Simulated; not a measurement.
All-electron atom: Se4+ in [Ar] 3d10 5s2 (not the ground configuration).

Method: Dirac Kohn-Sham, PBEsol, spin-unpolarised, spherical densities, finite nucleus; Fermi nuclear charge, rms radius 4.14 fm; computed with a radial shooting solver on a logarithmic mesh with Libxc functionals.

Energy parts (eV):
total: -65901.588
kinetic: 67478.340
electron-nucleus: -157216.115
Hartree: 26132.189
exchange-correlation: -2296.002

Orbitals (lengths in bohr, moments of r in powers of bohr; r(max) is where P^2 peaks):
\begin{tabular}{lrrrrr}
orbital & occ. & eigenvalue (eV) & r(max) & <r^2> & small-component weight \\ \hline
1s1/2 & 2 & -12560.47 & 0.02881 & 0.002619 & 1.52e-02 \\
2s1/2 & 2 & -1672.987 & 0.1646 & 0.04526 & 2.98e-03 \\
2p1/2 & 2 & -1508.391 & 0.1296 & 0.03487 & 2.97e-03 \\
2p3/2 & 4 & -1466.652 & 0.1327 & 0.03633 & 2.90e-03 \\
3s1/2 & 2 & -279.9427 & 0.5024 & 0.3780 & 7.08e-04 \\
3p1/2 & 2 & -223.5476 & 0.4944 & 0.3947 & 6.58e-04 \\
3p3/2 & 4 & -217.6392 & 0.5030 & 0.4086 & 6.40e-04 \\
3d3/2 & 4 & -120.0506 & 0.4493 & 0.4656 & 5.24e-04 \\
3d5/2 & 6 & -119.1334 & 0.4521 & 0.4712 & 5.19e-04 \\
5s1/2 & 2 & -31.2865 & 3.062 & 10.86 & 5.35e-05 \\
\end{tabular}

The highest occupied level is 5s1/2 at -31.287 eV. The electron density at the nucleus is 3.966e+04 e/bohr^3.

Timing: the calculation behind this needed 0.08 s on one thread (processor not recorded).
